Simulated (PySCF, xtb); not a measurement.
C₃H₁₂Si₂, SMILES [SiH3]CCC[SiH3].

xtb 6.7.1 with GFN2-xTB at its own geometry gives an orbital gap of 5.69 eV and a dipole moment of 0.46 D.

Coordinates come from a ωB97X-D3(BJ)/def2-SVP optimisation. The values are those of a single conformer.

What does CAM-B3LYP/def2-TZVP (PySCF) give? (Estimate from the structure and the level; the computed values follow.)

gap 11.17 eV (levels -9.78 and 1.39 eV), dipole 1.00 D.
